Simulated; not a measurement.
C₂H₉AlSi₂ (`CC[SiH]1[AlH][SiH2]1`). Charge 0, multiplicity 1.

```csv
atom,x (Å),y (Å),z (Å)
C1,-2.251,-0.678,-0.571
C2,-1.217,0.440,-0.646
Si3,0.310,0.118,0.414
Al4,2.276,-1.229,0.674
Si5,2.374,1.184,0.550
H6,-3.122,-0.456,-1.193
H7,-2.605,-0.826,0.452
H8,-1.833,-1.629,-0.911
H9,-1.649,1.392,-0.319
H10,-0.880,0.591,-1.676
H11,-0.063,-0.015,1.868
H12,3.019,-2.620,0.859
H13,2.749,2.388,1.347
H14,2.892,1.340,-0.848
```

**Question.** What are the harmonic wavenumbers in cm⁻¹ at PBE0-D4/def2-TZVP (finite differences of forces, unscaled)? (An estimate is asked.)

**Answer.** Computed: 50, 70, 95, 211, 233, 259, 287, 332, 378, 432, 454, 526, 573, 586, 665, 697, 773, 904, 971, 985, 1045, 1242, 1255, 1404, 1444, 1491, 1494, 1904, 2105, 2151, 2186, 3043, 3049, 3093, 3112, 3123.

**Question.** Is this a minimum?

**Answer.** Yes, all 36 modes are real.

**Question.** Give the ideal-gas thermochemistry at 298.15 K and 1 bar (rigid rotor, harmonic oscillator; point group C1, symmetry number 1).

**Answer.** Zero-point energy 254.9 kJ/mol; H(298) − E = 282.4 kJ/mol; entropy 398.2 J/(mol·K), of which translation 168.2, rotation 119.0, vibration 111.0; G(298) − E = 163.7 kJ/mol. Modes under 100 cm⁻¹ are hindered rotations or soft bends, so the harmonic entropy is rough.

**Question.** And at 400, 500, 600, 800 and 1000 K?

**Answer.** 
| T (K) | H − E (kJ/mol) | S (J/mol/K) | G − E (kJ/mol) |
| --- | --- | --- | --- |
| 400 | 298.7 | 445.0 | 120.7 |
| 500 | 317.1 | 486.0 | 74.1 |
| 600 | 337.5 | 523.1 | 23.6 |
| 800 | 382.9 | 588.2 | -87.7 |
| 1000 | 433.1 | 644.1 | -211.0 |

**Question.** Rotational constants (cm⁻¹)?

**Answer.** 0.1395, 0.04293, 0.0346.

Wall-clock times of runs on this molecule (14 atoms): PBE0-D4/def2-TZVP relaxation, 53 s; PBE0-D4/def2-TZVP vibrational analysis, 6 min. They ran on 4 threads of Arm Neoverse V2 (where recorded). Some hosts were shared, so the times are rough. The program was a development build.
